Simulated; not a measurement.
Q: Spin polarisation of the 3p1 shell in Al. Start: [Ne] 3s2 3p(up 0.5, down 0.5); electrons of 3p are moved from spin down to spin up, other shells keep equal spins. All-electron calculation, scalar-relativistic Kohn-Sham, BLYP, spin-polarised, spherical densities, point nucleus. Program: a radial shooting solver on a logarithmic mesh with Libxc functionals. Estimate the energy gained and the exchange splitting at a moment of 1 Bohr magnetons.

A: At moment 1 the spin-polarisation energy is -0.137 eV and the 3p exchange splitting 0.547 eV, that is 0.547 eV per Bohr magneton; E = -I m^2/4 would give I = 0.549 eV.

Run times: of two timed runs behind this, the shorter took 0.12 s of wall time and the longer 0.14 s, on one thread (processor not recorded).
